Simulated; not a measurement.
Results of a calculation; reference values are marked as such.
Neutral radon inside a hard spherical wall (all orbitals vanish at R), configuration held at [Rn] and not refilled when levels cross. Code: a radial shooting solver on a logarithmic mesh with Libxc functionals. Model: scalar-relativistic Kohn-Sham, LDA (Slater exchange, VWN5 correlation), spin-polarised, spherical densities, point nucleus. Eigenvalues in eV for spin up, with the zero of energy where the potential of the charges vanishes at infinity; a dash marks a level that is unbound or too diffuse for the functional's potential to be trusted. A positive occupied level is held by the wall or, in an anion where self-interaction has pushed it up, behind a barrier. The pressure on the wall is -dE/dV.

| R (bohr) | E (hartree) | kinetic (hartree) | e(5p) | e(5d) | e(6s) | e(6p) | e(7s, empty) | e(6d, empty) | pressure (GPa) |
|---|---|---|---|---|---|---|---|---|---|
| free | -23544.3997 | 27014.466 | -127.86 | -46.400 | -22.175 | -7.892 | -0.744 | - | 0 |
| 20 | -23544.3997 | 27014.466 | -127.86 | -46.400 | -22.175 | -7.892 | -0.741 | 0.854 | < 0.0001 |
| 10 | -23544.3996 | 27014.467 | -127.86 | -46.395 | -22.171 | -7.888 | -0.395 | 1.809 | 0.00213 |
| 8 | -23544.3984 | 27014.480 | -127.79 | -46.328 | -22.111 | -7.833 | 0.389 | 2.578 | 0.0693 |
| 6 | -23544.3741 | 27014.671 | -127.05 | -45.602 | -21.497 | -7.226 | 3.756 | 4.915 | 2.50 |
| 5 | -23544.2831 | 27015.248 | -125.39 | -43.993 | -20.177 | -5.798 | 9.351 | 8.271 | 16.7 |
| 4 | -23543.8396 | 27017.585 | -120.72 | -39.519 | -16.441 | -1.263 | 24.638 | 16.837 | 132 |
| 3.5 | -23543.1190 | 27020.954 | -115.82 | -34.908 | -12.214 | 4.253 | 41.772 | 26.235 | 415 |
| 3 | -23541.3155 | 27028.732 | -107.40 | -27.081 | -3.871 | 15.415 | 74.022 | 43.987 | 1470 |
| 2 | -23519.9260 | 27110.059 | -59.727 | 19.733 | 68.409 | 108.52 | 293.56 | 169.13 | 34200 |
| 1.5 | -23453.5122 | 27326.892 | 20.006 | 111.05 | 253.56 | 326.03 | 720.42 | 419.03 | 273000 |

Time and hardware: 11 timed runs behind this needed 0.39 to 0.45 s of wall time each (median 0.41 s), on one thread (processor not recorded).
